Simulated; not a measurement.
Calculation: PBE0-D3(BJ)/def2-SVP // PBE-D3(BJ)/def2-SVP. All species are isolated molecules in the gas phase. One relaxed conformer stands for a flexible species; it need not be the lowest.

Reference species: cubic cage (HSiO1.5)7(benzylSiO1.5) (neutral, multiplicity 1).

LUMO: -0.25 eV
HOMO: -6.89 eV
HOMO–LUMO gap: 6.65 eV

After one change: the LUMO goes up by 0.78 eV; the HOMO falls by 1.82 eV; the HOMO–LUMO gap increases to 9.24 eV.

Question: Name the change that produced these shifts. The new species is one of these.
A. cubic cage (HSiO1.5)7(vinylSiO1.5)
B. cubic cage (HSiO1.5)7(n-butylSiO1.5)
C. cubic cage (HSiO1.5)7(phenylSiO1.5)
D. cubic cage (HSiO1.5)7(isopropylSiO1.5)

Answer: B, cubic cage (HSiO1.5)7(n-butylSiO1.5)
